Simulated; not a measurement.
Caution: the restricted solution is unstable towards spin-unrestricted or complex orbitals, so a lower solution exists and this singlet may not be the ground state.  By single points with CAM-B3LYP-D3(BJ)/def2-SVP this is an excited spin state. Its broken-symmetry solution at this geometry lies 0.45 eV above the relaxed state of multiplicity 3.

## BV- centre in C33BH36, multiplicity 1 (charge -1, multiplicity 1)

These are the program with CAM-B3LYP-D3(BJ)/def2-SVP // PBE-D3(BJ)/def2-SVP values and carry that method's errors.

```json
{
  "HOMO": "-0.07 eV",
  "fall_of_the_energy_when_the_singlet_is_solved_spin_unrestricted": "0.878 eV",
  "<S²> of the broken-symmetry singlet": "0.973",
  "total_energy": "-1302.4497 Ha"
}
```

```xyz
70

B     -1.0695    -1.0517     1.0508
C     -0.8926     0.8942    -0.8934
C      1.0059    -1.0865    -1.1040
C      1.0060     1.1029     1.0875
C     -1.8373    -1.8522    -0.0854
C     -1.7366    -0.0347    -1.7544
C     -1.8372     0.0838     1.8523
C     -1.7365     1.7544     0.0365
C     -0.0031    -1.8637    -1.8722
C      0.0775    -1.8227     1.8210
C      0.0353     1.7403    -1.7387
C     -0.0029     1.8704     1.8654
C      1.7756    -1.8022    -0.0222
C      1.7886    -0.0189    -1.8164
C      1.7757     0.0204     1.8021
C      1.7887     1.8163     0.0205
C     -2.6938    -0.8906    -0.9139
C     -2.6937     0.9132     0.8916
C     -0.8888    -2.7272    -0.9336
C     -0.8819    -0.8998    -2.7001
C     -0.8886     0.9311     2.7281
C     -0.8817     2.6994     0.9023
C      0.9012    -2.7019     0.8672
C      0.9014    -0.8697     2.7010
C      0.8845     0.8705    -2.6798
C      0.8846     2.6805    -0.8681
C      2.6314    -0.8656     0.8647
C      2.6393     0.8704    -0.8698
C     -3.5575     0.0097    -0.0095
C     -0.0001    -3.5821    -0.0154
C     -0.0055     0.0025    -3.5765
C      0.0002     0.0120     3.5821
C     -0.0052     3.5765     0.0008
C      3.5350     0.0005    -0.0008
H     -2.5187    -2.5415     0.4751
H     -2.3649     0.6322    -2.4050
H     -2.5186    -0.4773     2.5412
H     -2.3648     2.4058    -0.6299
H      0.4770    -2.5847    -2.6141
H     -0.5034    -2.5009     2.4986
H     -0.6215     2.3849    -2.3826
H      0.4773     2.6117     2.5871
H      2.5202    -2.4980    -0.5307
H      2.5334    -0.5067    -2.5263
H      2.5203     0.5283     2.4984
H      2.5336     2.5256     0.5089
H     -3.3598    -1.4537    -1.6116
H     -3.3596     1.6105     1.4553
H     -1.4960    -3.4035    -1.5829
H     -1.5682    -1.4984    -3.3427
H     -1.4957     1.5799     3.4051
H     -1.5679     3.3414     1.5016
H      1.5842    -3.3632     1.4552
H      1.5844    -1.4584     3.3618
H      1.5190     1.5368    -3.3095
H      1.5191     3.3108    -1.5338
H      3.2548    -1.5196     1.5180
H      3.2668     1.5223    -1.5211
H     -4.2168     0.6445    -0.6436
H     -4.2258    -0.6206     0.6203
H      0.6393    -4.2496    -0.6369
H     -0.6338    -4.2412     0.6213
H      0.6300    -0.6198    -4.2463
H     -0.6422     0.6432    -4.2272
H      0.6396     0.6330     4.2501
H     -0.6336    -0.6252     4.2406
H      0.6303     4.2456     0.6237
H     -0.6419     4.2278    -0.6392
H      4.1925     0.6353     0.6376
H      4.1924    -0.6372    -0.6361
```
Charge -1, spin multiplicity 1.
